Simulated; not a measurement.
## Reading a saddle point

A first-order saddle point of CH₈BNO, singlet, PBE0-D4/def2-TZVP, with one imaginary mode of 1219i cm⁻¹:

| atom | x (Å) | y (Å) | z (Å) |
| --- | --- | --- | --- |
| B1 | -0.9467 | -0.3682 | 0.2651 |
| N2 | 0.0447 | -1.2720 | 1.0704 |
| H3 | -1.1418 | -0.7628 | -0.8591 |
| H4 | -1.9076 | -0.0057 | 0.8906 |
| H5 | 0.6536 | -0.1061 | 0.7638 |
| O6 | 0.1396 | 0.8059 | 0.2346 |
| C7 | 0.6480 | 1.2307 | -1.0127 |
| H8 | -0.1766 | -1.4512 | 2.0390 |
| H9 | 0.3569 | -2.1234 | 0.6280 |
| H10 | 1.5004 | 1.8914 | -0.8424 |
| H11 | 0.9578 | 0.3802 | -1.6298 |
| H12 | -0.1284 | 1.7811 | -1.5473 |

Basis: def2-TZVPP and def2-QZVPP; cores frozen in the correlated methods. Extrapolation: Hartree–Fock as exp(−7.88 √X), correlation as X^−2.97.

Problem. Which contacts change along the imaginary mode, and what lies on either side? (Judge from chemistry; the calculation decides.)

Solution. Computed: The step is BNH₄ ([BH2][NH2]) + CH₄O ([CH3][OH]) → CH₅BO ([BH2][O][CH3]) + NH₃ (still joined by a long B–N bond), with the molecules in contact on both sides. Shortening one way: B1–O6, N2–H5; lengthening the same way: B1–N2, H5–O6.
| pair | one side (Å) | saddle (Å) | other side (Å) |
| --- | --- | --- | --- |
| B1–O6 | 3.47 | 1.60 | 1.44 |
| N2–H5 | 2.97 | 1.35 | 1.02 |
| B1–N2 | 1.38 | 1.56 | 1.63 |
| H5–O6 | 0.96 | 1.17 | 2.55 |

Problem. Which side is lower, and how far does the saddle lie above each? (Judge from chemistry; the value comes from the calculation.)

Solution. By the calculation: The side with B1–O6, N2–H5 short is lower by 35.0 kJ/mol; the saddle lies 100.0 kJ/mol above it and 65.0 kJ/mol above the other (CCSD(T) at an estimated basis limit (MP2 extrapolated from triple and quadruple zeta, plus CCSD(T) − MP2 in triple zeta); electronic energies).

No T1 diagnostic of these runs exceeds 0.012.

The step is the kind of ligand exchange by which a precursor binds to a hydroxyl group, or is hydrolysed, in atomic layer deposition of oxides.

Labels in which every atom is bracketed show which atoms are joined, not bond orders.

For scale, one of the runs: CCSD(T)/def2-TZVPP, 236 basis functions, launched by `dft run in.yaml --threads 4 --pin off --events-out ev --progress --plain --max-ram 9574MiB`. Time: 2.1 min of wall clock on 4 CPU threads of an Intel Xeon; the host was shared. Peak host memory: 4.6 GiB.
